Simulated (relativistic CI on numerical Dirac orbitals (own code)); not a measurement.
## Radial parameters of Cf⁹²⁺

Computed by Dirac-Coulomb-Breit CI, separate exchange-only KLI orbitals for each configuration, QED by a radiative potential, unscaled Slater integrals (own radial code, finite nucleus).

Slater integrals F^k, G^k are unscaled and averaged over j, outside the closed core 1s2; ζ comes from projecting the Hamiltonian with its Breit term on Σ l·s of the shell.

- 2s2 2p2: F^2(2p,2p) = 1.9558e+06, ζ(2p) = 2.9877e+07 cm⁻¹; <r>(2p) = 0.04656, <r^2>(2p) = 0.00269 (bohr units).
- 2s 2p3: F^2(2p,2p) = 1.9551e+06, G^1(2s,2p) = 2.1945e+06, ζ(2p) = 2.9856e+07 cm⁻¹; <r>(2s) = 0.04976, <r^2>(2s) = 0.002999, <r>(2p) = 0.04658, <r^2>(2p) = 0.002693 (bohr units).
- 2p4: F^2(2p,2p) = 1.9535e+06, ζ(2p) = 2.9837e+07 cm⁻¹; <r>(2p) = 0.04662, <r^2>(2p) = 0.002697 (bohr units).

Averages of the first 10 configurations, taken without configuration mixing, which lowers the lowest level and can move excited configurations by several eV; other configurations of the list can lie among them:

| Configuration | Parity | States | Average energy above the lowest level (eV) |
| --- | --- | --- | --- |
| 2s2 2p2 | even | 15 | 7359.4 |
| 2s 2p3 | odd | 40 | 11559.0 |
| 2p4 | even | 15 | 15851.2 |
| 2s2 2p 3s | odd | 12 | 24634.0 |
| 2s2 2p 3p | even | 36 | 25882.0 |
| 2p3 3s | odd | 40 | 33044.8 |
| 2s2 2p 3d | odd | 60 | 26757.2 |
| 2p3 3p | even | 120 | 34271.1 |
| 2p3 3d | odd | 200 | 35148.1 |
| 2s 2p2 3s | even | 60 | 28792.9 |

The run behind this took 0.73 s on one thread (processor not recorded).
